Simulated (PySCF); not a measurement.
C₄H₃O (SMILES [c]1ccoc1), doublet, at a GFN2-xTB geometry; PySCF with SVWN5/cc-pVDZ.

Starting point, a job that works:

Here is a job for PySCF.
```python
from pyscf import gto, scf, dft

mol = gto.Mole()
mol.atom = '''
    O     0.00320980    0.03712410    1.10077705
    C    -0.00470459    1.13278412    0.30613156
    C     0.00607725   -1.03890390    0.29073263
    C    -0.00668530    0.73246643   -0.98335742
    C     0.00019942   -0.67268721   -1.02298200
    H    -0.00805670    2.09460371    0.77436666
    H     0.01233026   -2.00397519    0.75783522
    H     0.00072736   -1.30957797   -1.88156691
'''
mol.basis = 'cc-pvdz'
mol.spin = 1
mol.verbose = 4
mol.build()

mf = dft.UKS(mol)
mf.xc = 'lda,vwn'
mf.kernel()
mf.analyze()
```

It converges to -227.38501 Eh.

Edit:
```diff
 mf.xc = 'lda,vwn'
+mf.disp = 'd3-bj'
 mf.kernel()
```

### Question
Predict the outcome of the edited job.

### Answer
The dispersion key is misspelt. The program stops before any SCF cycle: `ValueError: Unknown dispersion version d3-bj.`.

Edit:
```diff
 mol.spin = 1
+mol.charge = 1
 mol.build()
```

### Question
What does the program do after this edit?

### Answer
The charge was typed as 1. The program stops before any SCF cycle: `RuntimeError: Electron number 34 and spin 1 are not consistent`.

Edit:
```diff
 mf.xc = 'lda,vwn'
+mf.grids.level = 0
 mf.kernel()
```

### Question
Predict the outcome of the edited job.

### Answer
grids.level = 0 is too coarse. The run ends without an error, but with the wrong result: -227.37963 Eh against -227.38501 Eh for the correct input (3.37 kcal/mol). Signs: electrons on the grid 35.001 in place of 35.000.
